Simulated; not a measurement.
Question: Coherent X-ray form factor from a spherical all-electron density. Method: scalar-relativistic Kohn-Sham, PBE, spin-polarised, spherical densities, finite nucleus; Fermi nuclear charge, rms radius of each element as measured or else 0.836 A^(1/3) + 0.57 fm; computed with a radial shooting solver on a logarithmic mesh with Libxc functionals.

sin(theta)/lambda (1/angstrom)  f0 (electrons)
0.05                                    83.659
0.1                                     82.656
0.15                                    81.044
0.2                                     78.904
0.25                                    76.339
0.3                                     73.463
0.4                                     67.221
0.5                                     60.958
0.6                                     55.189
0.8                                     45.851
1                                       39.102
1.25                                    32.840
1.5                                     27.826
2                                       20.227

The species is in the configuration that NIST lists as its ground one. Which atom or ion scatters so?

Answer: The fermium ion Fm16+, [Hg] 5f4. Extrapolating in s^2 from the first two rows gives f0(0) = 84.0, near the electron count 84; among species with that count, the fall with angle is slower the higher Z, and the table is that of Z = 100; from so few rows the species is fixed only to a neighbour or two.

Time and hardware: the run behind this needed 0.31 s on one thread (processor not recorded).
